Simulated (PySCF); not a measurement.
**TDDFT excited states: C5H5ClO**

C5H5ClO.
InChI=1S/C5H5ClO/c1-4-2-5(6)7-3-4/h2H,1,3H2

The calculation used TDDFT CAM-B3LYP/def2-SVPD, vertical, gas phase, core orbitals frozen in the response (PySCF). Geometry: GFN2-xTB; no solvent, vibrations or thermal averaging.

Task: List the vertical singlet excitations with oscillator strengths and describe the spectrum.

Result: 

```json
{"state": "S1", "E (eV)": "5.04", "ν̃ (cm⁻¹)": "40640", "f": "0.468", "|μ| (D)": "4.95", "symmetry": "A′", "main configurations (H = HOMO, L = LUMO)": "H→L (97%)"}
{"state": "S2", "E (eV)": "5.85", "ν̃ (cm⁻¹)": "47180", "f": "0.0004", "|μ| (D)": "0.14", "symmetry": "–", "main configurations (H = HOMO, L = LUMO)": "H→L+1 (92%)"}
{"state": "S3", "E (eV)": "6.06", "ν̃ (cm⁻¹)": "48860", "f": "0.0002", "|μ| (D)": "0.09", "symmetry": "–", "main configurations (H = HOMO, L = LUMO)": "H→L+2 (76%), H→L+7 (9%)"}
{"state": "S4", "E (eV)": "6.44", "ν̃ (cm⁻¹)": "51970", "f": "0.0085", "|μ| (D)": "0.59", "symmetry": "A″", "main configurations (H = HOMO, L = LUMO)": "H→L+3 (65%), H→L+4 (26%)"}
{"state": "S5", "E (eV)": "6.64", "ν̃ (cm⁻¹)": "53580", "f": "0.0053", "|μ| (D)": "0.46", "symmetry": "A′", "main configurations (H = HOMO, L = LUMO)": "H→L+5 (89%)"}
{"state": "S6", "E (eV)": "6.70", "ν̃ (cm⁻¹)": "54020", "f": "0.0018", "|μ| (D)": "0.26", "symmetry": "–", "main configurations (H = HOMO, L = LUMO)": "H→L+4 (63%), H→L+3 (27%)"}
{"state": "S7", "E (eV)": "7.44", "ν̃ (cm⁻¹)": "59980", "f": "0.0003", "|μ| (D)": "0.10", "symmetry": "–", "main configurations (H = HOMO, L = LUMO)": "H→L+6 (62%), H→L+7 (16%)"}
{"state": "S8", "E (eV)": "7.54", "ν̃ (cm⁻¹)": "60810", "f": "0.0014", "|μ| (D)": "0.22", "symmetry": "–", "main configurations (H = HOMO, L = LUMO)": "H-2→L (73%), H-4→L (19%)"}
```

Triplets, Tamm–Dancoff:

| state | E (eV) | λ (nm) | main configurations (H = HOMO, L = LUMO) |
| --- | --- | --- | --- |
| T1 | 2.95 | 420.7 | H→L (94%) |
| T2 | 4.86 | 255.0 | H→L+5 (41%), H-1→L (29%), H→L+8 (18%) |
| T3 | 5.77 | 214.8 | H→L+1 (91%) |

The lowest singlet comes at 246 nm (486 kJ/mol) in the ultraviolet; it is strong; its leading configuration is HOMO→LUMO (97%). The lowest level is also the most intense of those listed (f = 0.468). Löwdin shares by element: HOMO carbon 71% or more (atoms not listed hold the other 29%); LUMO carbon 69% or more (atoms not listed hold the other 31%). Weighted by f, the mean energy of these states is 5.10 eV. The listed states span 2.50 eV, and the widest gap between neighbours is 0.81 eV (S1 to S2). Orbital energies (eV): HOMO-3 -10.93, HOMO-2 -10.90, HOMO-1 -10.41, HOMO -7.36, LUMO 0.26, LUMO+1 1.34, LUMO+2 1.51. Symmetry labels in Cs follow from the direction of the transition dipole and are given only for states with f of 0.002 or more. The window holds the lowest 8 singlets.

The TDDFT CAM-B3LYP/def2-SVPD run behind this (12 atoms in its input) took 70 s of wall time on one thread of Intel Xeon at 2.5 GHz, with a peak memory of 0.83 GiB. The host was shared with other jobs.
